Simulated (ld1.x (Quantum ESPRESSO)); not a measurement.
# Dy (Z = 66): TM pseudisation with BP86, scalar-relativistic reference atom.

Input for ld1.x (Quantum ESPRESSO) 7.5:

```
&input
   title='Dy', zed=66., rel=1, dft='BP', iswitch=3,
   config='[Xe] 4f9 5d1 6s2 6p0',
   nld=4, rlderiv=2.75, eminld=-6.0, emaxld=5.0, deld=0.02
 /
 &inputp
   pseudotype=2, tm=.true., lloc=-1, rcloc=2.10,
   nlcc=.true., rcore=0.95,
   file_pseudopw='Dy.UPF', file_wfcaegen='ae.wfc', file_wfcncgen='nc.wfc', file_beta='beta', file_chi='chi'
 /
4
5S  1  0   2.00   0.00  2.15  2.15  0.0
5P  2  1   6.00   0.00  1.30  1.30  0.0
5D  3  2   1.00   0.00  2.55  2.55  0.0
4F  4  3   9.00   0.00  1.00  1.00  0.0
 &test
   configts(1)='4f9 5s2 5p6 5d1 6s2 6p0'
 /
```

Command:

```bash
ld1.x < Dy.in > Dy.out
```

Resulting log (shortened: banner, matrices, multipoles, cross overlaps and the repeated all-electron block are left out):

```
Program LD1 v.7.5
     --------------------------- All-electron run ----------------------------

     Dy
     scalar relativistic calculation

     atomic number is 66.00
     dft =BP   lsd =0 sic =0 latt =0  beta=0.20 tr2=1.0E-14
     Exchange-correlation= BP
                           (   1   1   1   1   0   0   0)
     mesh =1265 r(mesh) = 100.51885 a.u. xmin = -7.00 dx = 0.01250
     1 Ry =  13.60569312 eV, c = 137.03599908

     n l     nl                  e(Ry)          e(Ha)          e(eV)
     1 0     1S 1( 2.00)     -3945.1912     -1972.5956    -53677.0614
     2 0     2S 1( 2.00)      -657.3879      -328.6939     -8944.2177
     2 1     2P 1( 6.00)      -583.3135      -291.6567     -7936.3841
     3 0     3S 1( 2.00)      -146.7941       -73.3971     -1997.2361
     3 1     3P 1( 6.00)      -124.0576       -62.0288     -1687.8897
     4 0     4S 1( 2.00)       -29.4697       -14.7349      -400.9562
     4 1     4P 1( 6.00)       -21.9759       -10.9879      -298.9967
     3 2     3D 1(10.00)       -94.8253       -47.4127     -1290.1643
     5 0     5S 1( 2.00)        -3.8904        -1.9452       -52.9312
     5 1     5P 1( 6.00)        -2.1022        -1.0511       -28.6019
     4 2     4D 1(10.00)       -11.7717        -5.8859      -160.1627
     4 3     4F 1( 9.00)        -0.6829        -0.3415        -9.2919
     5 2     5D 1( 1.00)        -0.1795        -0.0897        -2.4416
     6 0     6S 1( 2.00)        -0.3236        -0.1618        -4.4033
     6 1     6P 1( 0.00)        -0.1037        -0.0519        -1.4116

     final scf error:  8.0E-15 reached in  35 iterations

     Etot =  -24317.566378 Ry,  -12158.783189 Ha, -330857.345643 eV

     Ekin =   26238.303371 Ry,   13119.151686 Ha,  356990.303739 eV
     Encl =  -59479.160084 Ry,  -29739.580042 Ha, -809255.199314 eV
     Eh   =    9451.919637 Ry,    4725.959818 Ha,  128599.918000 eV
     Exc  =    -528.629303 Ry,    -264.314651 Ha,   -7192.368068 eV

     normalization and overlap integrals

     s(1S/1S) =  1.000000  <r> =   0.0211  <r2> =    0.0006  r(max) =   0.0134
     s(2S/2S) =  1.000000  <r> =   0.0898  <r2> =    0.0095  r(max) =   0.0760
     s(2P/2P) =  1.000000  <r> =   0.0794  <r2> =    0.0077  r(max) =   0.0614
     s(3S/3S) =  1.000000  <r> =   0.2345  <r2> =    0.0628  r(max) =   0.2145
     s(3P/3P) =  1.000000  <r> =   0.2334  <r2> =    0.0631  r(max) =   0.2118
     s(4S/4S) =  1.000000  <r> =   0.5293  <r2> =    0.3162  r(max) =   0.4955
     s(4P/4P) =  1.000000  <r> =   0.5607  <r2> =    0.3576  r(max) =   0.5145
     s(3D/3D) =  1.000000  <r> =   0.2121  <r2> =    0.0528  r(max) =   0.1734
     s(5S/5S) =  1.000000  <r> =   1.2819  <r2> =    1.8495  r(max) =   1.1449
     s(5P/5P) =  1.000000  <r> =   1.5093  <r2> =    2.5927  r(max) =   1.2974
     s(4D/4D) =  1.000000  <r> =   0.6076  <r2> =    0.4283  r(max) =   0.5341
     s(4F/4F) =  1.000000  <r> =   0.8177  <r2> =    0.8846  r(max) =   0.5341
     s(5D/5D) =  1.000000  <r> =   2.8413  <r2> =   10.0785  r(max) =   1.9355
     s(6S/6S) =  1.000000  <r> =   3.8649  <r2> =   16.9809  r(max) =   3.2718
     s(6P/6P) =  1.000000  <r> =   5.4391  <r2> =   34.1730  r(max) =   4.4720

     ------------------------ End of All-electron run ------------------------

     --------------------- Generating NC pseudopotential ---------------------

      Generating local potential from pseudized AE potential:
      Matching radius rcloc =   2.1000

      Local pseudo, rcloc= 2.086 Estimated cut-off energy=     5.75 Ry

      Computing core charge for nlcc:

       r > 0.96 : true rho core
       r < 0.96 : rho core = a sin(br)/r    a=  16.90  b=   2.85

      Integrated core pseudo-charge :   9.02

      Wfc   5S  rcut= 2.139  Using Troullier-Martins method

      Wfc   5P  rcut= 1.297  Using Troullier-Martins method

      Wfc   5D  rcut= 2.548  Using Troullier-Martins method

      Wfc   4F  rcut= 1.010  Using Troullier-Martins method

     ------------------- End of pseudopotential generation -------------------

     Computing logarithmic derivative in   2.76382
     Computing logarithmic derivative in   2.76382
     Computing the partial wave expansion
     R is outside the sphere for l=    0 j= 0.00
     R is outside the sphere for l=    1 j= 0.00
     R is outside the sphere for l=    2 j= 0.00
     R is outside the sphere for l=    3 j= 0.00

     ---------------------- Testing the pseudopotential ----------------------

     Dy
     scalar relativistic calculation

     atomic number is 66.00   valence charge is 20.00
     dft =BP   lsd =0 sic =0 latt =0  beta=0.20 tr2=1.0E-14
     mesh =1265 r(mesh) = 100.51885 xmin = -7.00 dx = 0.01250

     n l     nl             e AE (Ry)        e PS (Ry)    De AE-PS (Ry)
     4 3     4F   1( 9.00)       -0.68294       -0.68289       -0.00005
     1 0     5S   1( 2.00)       -3.89037       -3.89037       -0.00000
     2 1     5P   1( 6.00)       -2.10220       -2.10222        0.00002
     3 2     5D   1( 1.00)       -0.17945       -0.17945       -0.00000
     2 0     6S   1( 2.00)       -0.32364       -0.32151       -0.00212
     3 1     6P   1( 0.00)       -0.10375       -0.10151       -0.00224

     eps = 8.2E-15  iter = 16

     Etot =  -24317.566378 Ry,  -12158.783189 Ha, -330857.345643 eV
     Etotps =  -309.278363 Ry,    -154.639182 Ha,   -4207.946499 eV

     Ekin =     352.756365 Ry,     176.378183 Ha,    4799.494851 eV
     Encl =    -626.491784 Ry,    -313.245892 Ha,   -8523.854953 eV
     Ehrt =     273.697066 Ry,     136.848533 Ha,    3723.838291 eV
     Ecxc =     -51.241756 Ry,     -25.620878 Ha,    -697.179610 eV
     (Ecc =     -14.172072 Ry,      -7.086036 Ha,    -192.820864 eV)
     Epseu=    -257.998255 Ry,    -128.999127 Ha,   -3510.245079 eV

     ---------------------- End of pseudopotential test ----------------------
```

ld1.x takes every shell without a wave as core, so the model core holds the 6s electrons as well and exchange and correlation see them twice. This cancels in the reference configuration, but the file is broken for other ones, and its errors say nothing about a proper core correction.

Generation and configuration tests took about 2.5 s on one core of a shared server CPU.
